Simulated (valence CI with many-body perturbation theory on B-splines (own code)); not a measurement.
Values are calculated unless marked as measured or tabulated.
**Sensitivity of CI+MBPT for Ra⁸²⁺**

Method: relativistic CI+MBPT: four valence electrons over a frozen Dirac-Fock core [He], a basis of 6 s, 6 p, 5 d, 3 f, 1 g functions for each j, with the one-electron correlation potential Σ1, the two-electron term Σ2, the three-electron term Σ3, Breit, model QED; selected CI, second order for the rest, scaled by the run's own slope (own B-spline code, finite nucleus).

The last digits are not significant, and no measured levels were compared; by estimate large intervals hold to a few tenths of a per cent, small ones and those within an open d or f shell to about a per cent.

The reference run has the lowest level (2s^2 2p1/2^2) J=0 and an ionisation energy of 27832.3 eV. Its largest variational space holds 7320 state functions.

Levels are named by their leading jj configuration (3d3/2^4 stands for four electrons in 3d with j = 3/2), which in mixed levels can hold well under half, so a name can repeat and another be missing. Letters in brackets count levels of one name in rising energy.

Reference levels: (2s^2 2p1/2 2p3/2) J=1 235.77, (2s^2 2p1/2 2p3/2) J=2 237.05, (2s 2p1/2^2 2p3/2) J=2 265.72, (2s 2p1/2^2 2p3/2) J=1 273.95, (2s^2 2p3/2^2) J=2 475.87, (2s^2 2p3/2^2) J=0 481.86, (2s 2p1/2 2p3/2^2) J=2 [a] 499.04, (2s 2p1/2 2p3/2^2) J=3 502.47, (2s 2p1/2 2p3/2^2) J=0 509.01, (2s 2p1/2 2p3/2^2) J=1 [a] 511.10, (2s 2p1/2 2p3/2^2) J=2 [b] 511.55, (2s 2p1/2 2p3/2^2) J=1 [b] 512.02 Ry.

**Question.** Rank these changes by the mean size of the shift of these levels, smallest first.
A. orbitals per symmetry with explicit Σ2 and valence Breit (the others get mean screening factors) 5 → 2
B. size limit of the variational space 10000 → 3000
C. scale of Σ1 1 → 0; cutoff of virtual states (hartree) 15488 → 12330
D. correlating orbitals by l 3 3 3 2 1 → 2 2 1 1 0; natural orbitals for correlation on → off

**Answer.** B (5.2 cm⁻¹), A (2000 cm⁻¹), C (2800 cm⁻¹), D (6900 cm⁻¹).

Run times: 5 timed runs behind this took 3.3 to 5.4 s of wall time each (median 4.3 s), on one thread of Arm Neoverse V2. The hosts were shared, so the times are rough.
